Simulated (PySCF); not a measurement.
# Polarisability and C₆ of Pu⁺ (plutonium, charge +1)

[Rn] 5f6 7s1, high-spin 8F determinant. Computed with PySCF 2.14 in ANO-RCC-VTZP, with scalar relativity by spin-free X2C-1e. Coupled (time-dependent) response in atomic units; α is the mean over directions. The basis has no added diffuse functions, which lowers α and C₆.

```tsv
method	mean α (bohr³)	α xx, yy, zz	C₆ (like pair)	S(−4)
PBE	63.61	64.78, 64.78, 61.27	594.6	2704
```

S(−4) is the Cauchy moment in α(ω) = α(0) + S(−4) ω² + …

Spin-orbit coupling is absent.

α(iu) at PBE:

```
u (hartree)  α(iu) (bohr³)
          0          63.61
     0.0500          57.69
      0.100          45.97
      0.200          27.73
      0.300          18.87
      0.500          11.82
      0.750          8.359
       1.00          6.479
       1.50          4.319
       2.00          3.099
       3.00          1.825
       5.00         0.8602
```

For an ion, C₆ is the dispersion term alone; charge-induced terms of lower order in 1/R come first.

The components differ because the open shell of this determinant is not spherical; for a pure term their mean is the scalar polarisability.

Spin-orbit coupling, absent here, splits the open shell strongly.

Cost: the PySCF run behind this took 28 s on 2 threads of Arm Neoverse V2. The host was shared with other jobs. Work shared with other runs, such as the integrals, isn't counted.
